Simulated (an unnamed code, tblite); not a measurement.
Spin states of cis-NiCl2(SeMe2)2 (C4H12Cl2NiSe2), formally d⁸, each relaxed with PBE-D4/def2-SVP in the unnamed code. Electronic energies in the gas phase.

The xTB rows come from tblite. Correlated methods freeze 37 core orbitals; core or outer-core shells of Ni, Se are correlated, in sets that lack core-valence functions. Single mean-field runs in def2-TZVP are fitted with def2-universal-jkfit. The name describes the singlet; other states may take another shape.

Singlet geometry:

Cartesian coordinates in Å:
```
Ni 0.789 -0.124 -0.196
Cl 2.341 1.051 -1.199
Cl 2.210 -1.770 0.070
Se -0.885 -1.365 0.819
C -0.050 -2.029 2.466
C -0.827 -3.062 -0.165
H 0.964 -2.378 2.190
H -0.685 -2.830 2.889
H 0.005 -1.174 3.165
H 0.240 -3.349 -0.243
H -1.440 -3.810 0.374
H -1.253 -2.867 -1.167
Se -0.724 1.619 -0.420
C -0.583 2.129 -2.309
C 0.267 3.150 0.305
H 0.497 2.149 -2.553
H -1.078 3.108 -2.451
H -1.102 1.348 -2.893
H 1.283 3.109 -0.135
H -0.278 4.080 0.053
H 0.310 3.015 1.401
```

Triplet geometry:

```xyz
21

Ni    0.7541    0.2487    0.0594
Cl    2.0529   -1.4870   -0.3871
Cl    0.8287    2.3779    0.6352
Se   -0.5942   -0.7963    1.7372
C    -1.7521    0.6691    2.3358
C     0.8375   -0.5547    3.0557
H    -1.1940    1.6161    2.2071
H    -2.0598    0.4964    3.3844
H    -2.6420    0.6632    1.6786
H     1.1620    0.5024    3.0154
H     0.4787   -0.8399    4.0624
H     1.6597   -1.2151    2.7236
Se   -0.6593    0.4501   -1.8604
C    -0.7692   -1.3956   -2.5150
C     0.8700    1.0253   -2.9455
H     0.1749   -1.9061   -2.2442
H    -0.9541   -1.3939   -3.6062
H    -1.6206   -1.8710   -1.9915
H     1.6895    0.2984   -2.7893
H     0.5756    1.0975   -4.0093
H     1.1615    2.0147   -2.5465
```

Run but left out: HF/STO-3G, BHLYP-D4/def2-TZVP, B2PLYP/def2-TZVP (singlet: restricted singlet, unstable in another Hartree–Fock run and untested here); HF/def2-TZVP, MP2/def2-TZVP (singlet: restricted singlet, unstable towards broken spin symmetry).

Only these spin states were relaxed.

```json
{"level": "GFN1-xTB", "triplet − singlet (kcal/mol)": "14.7", "lowest of these": "singlet", "remarks": "–"}
{"level": "GFN2-xTB", "triplet − singlet (kcal/mol)": "14.6", "lowest of these": "singlet", "remarks": "–"}
{"level": "LDA (SPW92)/def2-TZVP", "triplet − singlet (kcal/mol)": "8.5", "lowest of these": "singlet", "remarks": "restricted SCF unstable in HF (singlet)"}
{"level": "PBE-D4/def2-TZVP", "triplet − singlet (kcal/mol)": "-1.7", "lowest of these": "triplet", "remarks": "restricted SCF unstable in HF (singlet)"}
{"level": "r2SCAN-D4/def2-TZVP", "triplet − singlet (kcal/mol)": "-13.6", "lowest of these": "triplet", "remarks": "restricted SCF unstable in HF (singlet)"}
{"level": "PBE0-D4/def2-TZVP", "triplet − singlet (kcal/mol)": "-18.8", "lowest of these": "triplet", "remarks": "restricted SCF unstable in HF (singlet)"}
{"level": "RPA@PBE/def2-TZVP", "triplet − singlet (kcal/mol)": "-12.2", "lowest of these": "triplet", "remarks": "restricted SCF unstable in HF (singlet)"}
```

```json
{"state": "singlet", "donor atoms": "4", "mean metal–ligand distance (Å)": "2.254", "range (Å)": "2.19–2.32", "Mulliken spin on the metal (PBE0)": "0"}
{"state": "triplet", "donor atoms": "4", "mean metal–ligand distance (Å)": "2.301", "range (Å)": "2.21–2.39", "Mulliken spin on the metal (PBE0)": "1.58"}
```

⟨S²⟩ at PBE0-D4/def2-TZVP: singlet 0.00 (pure 0.00), triplet 2.01 (pure 2.00).

Change of the triplet − singlet gap on mixing in exact exchange, in kcal/mol: PBE to PBE0 (25 % exact exchange) -17.2.

The xTB methods have no term that favours high spin, so they put low spin too low.

Timing: 16 timed runs behind this (inputs of 21 atoms), on 1 to 2 threads of AMD EPYC 7R13, plus one NVIDIA H100 GPU for 12 of the runs. Among them: PBE0-D4/def2-TZVP single point in the unnamed code (2 runs), 2.1 to 3.6 s each on one NVIDIA H100 GPU, with 2 threads; PBE-D4/def2-TZVP single point in the unnamed code (2 runs), 2.7 to 3.3 s each on one NVIDIA H100 GPU, with 2 threads; r2SCAN-D4/def2-TZVP single point in the unnamed code (2 runs), 3.7 to 4 s each on one NVIDIA H100 GPU, with 2 threads; PBE-D4/def2-SVP relaxation in the unnamed code (2 runs), 26 to 53 s each on one NVIDIA H100 GPU, with 2 threads. Each time covers all that its run computed. The hosts and some GPUs were shared, and the unnamed code was a development build.
